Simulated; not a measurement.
Computed with an electronic-structure code on PBE0-D4/def2-TZVP structures; ΔE is electronic, products minus reactants. CCSD(T)/CBS adds triple-zeta CCSD(T) − MP2 to the extrapolated MP2 energy (def2 sets, frozen cores). One conformer a species, not always the lowest.

`Cc1cc(C)on1` + `CB(N)[SiH3]` → `CNB(C)[SiH3]` + `Cc1ccon1`  (substitution at a C–C bond)

| species | CCSD(T)/CBS(def2) energy (Eh) |
| --- | --- |
| `Cc1cc(C)on1` | -324.30337 |
| `CB(N)[SiH3]` | -411.48616 |
| `CNB(C)[SiH3]` | -450.73419 |
| `Cc1ccon1` | -285.03350 |

(1) Work out ΔE.

Largest T1 diagnostic among the species: 0.015.

## Answers

(1) ΔE = (-450.73419) + (-285.03350) − (-324.30337) − (-411.48616) = 0.02184 Eh = +57.3 kJ/mol.

From BLYP to BHLYP (50 % exact exchange), in def2-TZVPP and without D4, ΔE moves by +4.8 kJ/mol. At CCSD(T), def2-SVP lies −4.2 kJ/mol from the extrapolated value and def2-TZVPP −0.9 kJ/mol.

Wall-clock times of runs on species here: CCSD(T)/def2-TZVPP single point (4 runs), 20 s to 17 min each. They ran on 2 to 4 threads of AMD EPYC 7R13 or Arm Neoverse V1 (where recorded), plus one NVIDIA H100 GPU for one of the runs. Some shared hosts and GPUs; development build.
